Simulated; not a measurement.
Molecule: CH5O2Sn, charge 0, multiplicity 2. It need not be the lowest isomer of its formula. SMILES: [CH3][Sn]([OH])[OH]
Coordinates optimised at B3LYP-D3(BJ)/def2-TZVP:
```xyz
9

C      2.0569    -0.3476    -0.1798
Sn    -0.1507    -0.2220    -0.1603
O     -0.4485     1.6478    -0.7696
O     -0.7734    -0.0234     1.7360
H      2.3964     0.0652    -1.1266
H      2.3733     0.2704     0.6590
H      2.3756    -1.3790    -0.0585
H     -1.1673     2.0795    -0.2931
H     -1.0096    -0.8445     2.1801
```
Charge 0, spin multiplicity 2.

Computed values are from the program. Valence correlation only, unless marked. UHF or UKS for open shells. Spin-orbit coupling is left out. Frozen are the shells of the preceding noble gas and the d and f shells that filled before the atom's block. In def2 rows, elements after Kr have scalar-relativistic effective core potentials. Basis-set limits of correlation are two-point, X^-3; Hartree-Fock from the larger set. [CCSD(T)-MP2]/basis is that difference in the basis named.

```yaml
atomisation energy De: 738.2 kcal/mol at RI-MP2/CBS(def2-TZVPP,def2-QZVPP)+[CCSD(T)-MP2]/def2-TZVPP
total_energy: -404.8839 Eh at RI-MP2/CBS(def2-TZVPP,def2-QZVPP)+[CCSD(T)-MP2]/def2-TZVPP
dipole_moment: 2.77 D at CCSD(T)/def2-SVPD
T1 diagnostic: 0.017 at CCSD/def2-TZVPP
```
